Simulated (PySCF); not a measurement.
Symmetry of computed structures. Theory: PBE0-D3(BJ)/def2-SVP geometry optimisation, gas phase in PySCF. The symmetry is that of the one conformer found, every atom within 0.08 Å of its image; none is proved a minimum here.

Q: `[CH2:1]=[C:2]([O:3][CH3:4])[N:5]([GeH3:6])[GeH3:7]` with C1–C2–O3–C4 0°, H–C4–O3–C2 61° (nearest H), H–Ge6–N5–C2 -60° (nearest H), H–Ge7–N5–C2 62° (nearest H): symmetry, top, dipole?

A: Cs; asymmetric top; symmetry number 1; 2 operations, which sort the 18 atoms into 15 sets; dipole 0.81 D, in the ab plane, which is the mirror; A, B, C = 1309, 888.2, 538.2 MHz; heavy atoms equivalent by symmetry: none.

Q: `[O:1]=[C:2]1[O:3][CH2:4][c:5]2[cH:6][cH:7][cH:8][cH:9][c:10]21`: symmetry, top, dipole?

A: Cs; asymmetric top; symmetry number 1; 2 operations, which sort the 16 atoms into 15 sets; dipole 4.97 D, in the ab plane, which is the mirror; A, B, C = 2763, 1265, 872.3 MHz; heavy atoms equivalent by symmetry: none.

Q: Point group, rotor type and polarity of Ag(CO)Me, `[CH3][Ag]<-[C-]#[O+]`?

A: C3v; prolate symmetric top; symmetry number 3; 6 operations, which sort the 7 atoms into 5 sets; dipole 3.42 D, along the axis; A, B, C = 157874, 1868, 1868 MHz.

Q: Point group, rotor type and polarity of `[CH2:1]=[CH:2][C@@:3]1([F:4])[C@H:5]([CH2:6][F:7])[CH2:8][C:9](=[O:10])[C@@H:11]1[F:12]` with C1–C2–C3–F4 2°, C3–C5–C6–F7 -179°, C2–C3–C5–C6 -68°, C3–C5–C8–C9 -26°, C5–C8–C9–O10 180°, C8–C9–C11–F12 149°?

A: C1; asymmetric top; symmetry number 1; this conformer is chiral (no improper operation); dipole 3.73 D.

Q: What symmetry has `[CH:1]#[C:2]/[C:3]([CH2:4][C:5]([F:6])([F:7])[F:8])=[C:9](\[CH3:10])[O:11][CH3:12]` with C2–C3–C4–C5 88°, C3–C9–O11–C12 157°?

A: C1; asymmetric top; symmetry number 1; this conformer is chiral (no improper operation); dipole 3.77 D; A, B, C = 1121, 771.1, 515.7 MHz.

Timing: 5 timed runs behind this (PBE0-D3(BJ)/def2-SVP geometry optimisation; inputs of 7 to 21 atoms) took 55 s to 11 min of wall time each (median 2.3 min), on one thread of Intel Xeon Platinum 8259CL (where recorded). Some hosts were shared with other jobs, which can slow a run.
